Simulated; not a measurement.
Species: Rn2+. Configuration: [Hg] 6p4.

Method: scalar-relativistic Kohn-Sham, SCAN, spin-polarised, spherical densities, finite nucleus; open shells are filled with parallel spins first (spin-orbit coupling, left out, can overturn this in heavy ions); meta-GGA in the generalised Kohn-Sham scheme; Fermi nuclear charge, rms radius 5.6915 fm; computed with a radial shooting solver on a logarithmic mesh with Libxc functionals.

Energy parts (Ry):
total: -47099.7068
kinetic: 53974.3722
electron-nucleus: -118014.2604
Hartree: 17781.1548
exchange-correlation: -840.9734

Orbitals (lengths in bohr, moments of r in powers of bohr; r(max) is where P^2 peaks; r(90%) holds 90 % of the orbital's charge):
orbital,occ.,eigenvalue (Ry),r(90%),<r^2>,r(max)
1s up,1,-7253.207,0.0277,0.0003153,0.009125
1s down,1,-7253.203,0.0277,0.0003153,0.009125
2s up,1,-1324.439,0.0985,0.004749,0.05338
2s down,1,-1324.437,0.0985,0.004749,0.05338
2p up,3,-1123.340,0.0947,0.004118,0.04490
2p down,3,-1123.337,0.0947,0.004118,0.04490
3s up,1,-327.0058,0.239,0.03043,0.1506
3s down,1,-327.0031,0.239,0.03043,0.1506
3p up,3,-269.8602,0.248,0.03194,0.1517
3p down,3,-269.8570,0.248,0.03194,0.1517
3d up,5,-214.8878,0.233,0.02655,0.1240
3d down,5,-214.8843,0.233,0.02655,0.1240
4s up,1,-79.62649,0.510,0.1433,0.3375
4s down,1,-79.62285,0.510,0.1433,0.3375
4p up,3,-60.83622,0.551,0.1650,0.3574
4p down,3,-60.83302,0.551,0.1650,0.3574
4d up,5,-40.08342,0.592,0.1831,0.3620
4d down,5,-40.07875,0.591,0.1831,0.3621
4f up,7,-17.55395,0.639,0.1964,0.3212
4f down,7,-17.54714,0.639,0.1963,0.3212
5s up,1,-16.52151,1.09,0.6630,0.7202
5s down,1,-16.51885,1.09,0.6641,0.7202
5p up,3,-11.04681,1.25,0.8515,0.8008
5p down,3,-11.04890,1.24,0.8511,0.8016
5d up,5,-4.92551,1.59,1.324,0.9307
5d down,5,-4.91182,1.58,1.308,0.9310
6s up,1,-3.08351,2.61,3.730,1.639
6s down,1,-2.94068,2.57,3.630,1.620
6p up,3,-1.92328,3.21,5.560,1.972
6p down,1,-1.77441,3.26,5.694,1.977

The highest occupied level is 6p down at -24.142 eV. The density falls to 0.001 e/bohr^3 at r = 3.99 bohr. Spin moment in Bohr magnetons: 2. The spin density at the nucleus is -18.68 e/bohr^3 (1s -0.73, 2s 0.28, 3s 1.49, 4s 2.38, 5s 8.23, 6s -30.32). The electron density at the nucleus is 4.092e+06 e/bohr^3 (large components only).

The calculation behind this took 0.37 s of wall time on one thread (processor not recorded).
